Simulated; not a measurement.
C2H8OSSi can be A, `CO[SiH2]SC`, or B, `CSC(O)[SiH3]`.

Calculated with an electronic-structure code (gas phase, PBE0-D4/def2-TZVP geometries, no zero-point term in ΔE). CCSD(T)/CBS adds triple-zeta CCSD(T) − MP2 to the extrapolated MP2 energy (def2 sets, frozen cores). DFT in def2-TZVPP. B3LYP here is the variant with VWN-RPA as its local correlation; programs differ in this. Each species was taken in one conformer, which may not be the lowest.

A:

Z-matrix (Å, degrees):
```
C
O 1 1.411
H 1 1.091 2 108.1
H 1 1.095 2 111.3 3 119.6
H 1 1.096 2 111.3 3 -119.2
Si 2 1.640 1 123.0 3 -177.4
S 6 2.121 2 113.3 1 60.5
H 6 1.487 2 111.6 1 -56.7
H 6 1.481 2 104.2 1 -178.7
C 7 1.818 6 99.4 2 64.5
H 10 1.089 7 111.1 6 -61.5
H 10 1.089 7 106.9 6 179.6
H 10 1.090 7 110.8 6 60.9
```

B:

```xyz
13

C    -1.863   -1.480   -0.099
S    -0.210   -1.141   -0.729
C     0.168    0.368    0.140
O    -0.615    1.438   -0.378
Si    2.037    0.684   -0.045
H    -2.527   -0.645   -0.321
H    -1.842   -1.674    0.974
H    -2.223   -2.371   -0.615
H    -0.064    0.203    1.203
H    -0.404    2.234    0.121
H     2.281    2.093    0.375
H     2.451    0.517   -1.460
H     2.812   -0.227    0.835
```

(1) Which isomer does CCSD(T)/CBS put lower? Give the gap. (Estimate.)

(2) Give E(B) − E(A) in kcal/mol with CCSD/def2-TZVPP, HF/def2-TZVPP, B3LYP-D4, B2PLYP, ωB97M-V, B3LYP, r2SCAN-D4. (Best estimate.)

Largest T1 diagnostic: 0.012.

## Answers

(1) The calculation gave: A, by 50.2 kcal/mol.

(2) Computed: CCSD/def2-TZVPP 50.9, HF/def2-TZVPP 55.8, B3LYP-D4 50.6, B2PLYP 51.2, ωB97M-V 49.8, B3LYP 50.8, r2SCAN-D4 50.2. None reverses the order clearly.

From PBE to PBE0 (25 % exact exchange), in def2-TZVPP and without D4, E(B) − E(A) moves by +2.0 kcal/mol. In def2-TZVPP, CCSD(T) changes the Hartree–Fock value by −5.8 kcal/mol (the triples alone add −0.9 kcal/mol) and MP2 changes it by −4.7 kcal/mol.

Wall times of runs on species here (13 atoms): PBE0-D4/def2-TZVPP single point (2 runs), 3.2 to 12 s each on 2 to 4 threads, plus one NVIDIA H100 GPU for one of the runs; PBE0-D4/def2-TZVP vibrational analysis, 2.5 min on one NVIDIA H100 GPU, with 2 threads. They ran on AMD EPYC 7R13 or Arm Neoverse V2. The hosts and some GPUs were shared with other jobs. The program was a development build.
